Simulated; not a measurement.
The mercury ion Hg4+, configuration [Kr] 4d10 4f14 5s2 5p5 5d8 6s1 (not the ground configuration). All-electron calculation, scalar-relativistic Kohn-Sham, PBEsol, spin-polarised, spherical densities, point nucleus; open shells are filled with parallel spins first (spin-orbit coupling, left out, can overturn this in heavy ions). Program: a radial shooting solver on a logarithmic mesh with Libxc functionals.

Unscreened Slater integrals over Kohn-Sham orbitals (eV). They are taken over the spin-up orbitals.

F0(6s,6s): 11.939
F0(6s,5d): 13.862
G2(6s,5d): 3.0667
F0(6s,5p): 14.490
G1(6s,5p): 1.2861
F0(6s,4f): 15.611
G3(6s,4f): 0.54908
F0(5d,5d): 18.815
F2(5d,5d): 9.9513
F4(5d,5d): 6.6808
F0(5d,5p): 20.892
F2(5d,5p): 10.649
G1(5d,5p): 12.982
G3(5d,5p): 8.1058
F0(5d,4f): 24.043
F2(5d,4f): 5.9721
F4(5d,4f): 2.8346
G1(5d,4f): 1.9008
G3(5d,4f): 1.8480
G5(5d,4f): 1.4958
F0(5p,5p): 24.047
F2(5p,5p): 13.007
F0(5p,4f): 29.574
F2(5p,4f): 9.2509
G2(5p,4f): 3.4046
G4(5p,4f): 2.9252
F0(4f,4f): 51.610
F2(4f,4f): 25.764
F4(4f,4f): 16.435
F6(4f,4f): 11.905

Derived for the open shells (J is the average intra-shell exchange parameter used in DFT+U). 5p: J = F2/5 = 2.601 eV. 5d: Racah B = F2/49 - 5 F4/441 = 0.1273 eV, C = 35 F4/441 = 0.5302 eV, C/B = 4.16, F4/F2 = 0.671, J = (F2 + F4)/14 = 1.188 eV.

The run behind this needed 0.4 s of wall time on one thread of Arm Neoverse N1. The host was shared with other jobs.
